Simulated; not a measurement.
Polarisabilities and homonuclear dispersion coefficients (atomic units). Method: scalar-relativistic Kohn-Sham, PBE, spin-polarised, spherical densities, finite nucleus; open shells are filled with parallel spins first (spin-orbit coupling, left out, can overturn this in heavy ions); Fermi nuclear charge, rms radius of each element as measured or else 0.836 A^(1/3) + 0.57 fm; computed with a radial shooting solver on a logarithmic mesh with Libxc functionals. Response by self-consistent Sternheimer equations with the Hartree and adiabatic LDA kernel, the relativistic mass of each level held fixed and spin-orbit coupling left out. For heavy and open-shell atoms this level of theory can miss by tens of per cent. "Uncoupled" leaves out the induced potential. Quadrupole and octupole values are given only where no p, d or f shell is open.

Ne: configuration [Ne]; alpha1 (bohr^3) 3.110; alpha1, uncoupled 3.542; alpha2 (bohr^5) 10.00; alpha3 (bohr^7) 69.13; C6 7.502; C8 117.7; recommended alpha1 2.6611 +/- 3e-05
Pb: configuration [Hg] 6p2; alpha1 (bohr^3) 70.32; alpha1, uncoupled 98.33; C6 810.1; recommended alpha1 47 +/- 3
Bk: configuration [Rn] 5f9 7s2; alpha1 (bohr^3) 133.0; alpha1, uncoupled 251.3; C6 1988; recommended alpha1 125 +/- 25
Tb+: configuration [Xe] 4f9 6s1; alpha1 (bohr^3) 69.98; alpha1, uncoupled 115.2; C6 587.5
Ar+: configuration [Ne] 3s2 3p5; alpha1 (bohr^3) 7.069; alpha1, uncoupled 11.03; C6 31.86
N+: configuration [He] 2s2 2p2; alpha1 (bohr^3) 3.843; alpha1, uncoupled 5.459; C6 8.314

Recommended values: Schwerdtfeger and Nagle, table of static dipole polarisabilities (2023 update), measured or computed.

Timing: 6 timed runs behind this took 0.19 to 2.1 s of wall time each (median 0.87 s), on one thread (processor not recorded).
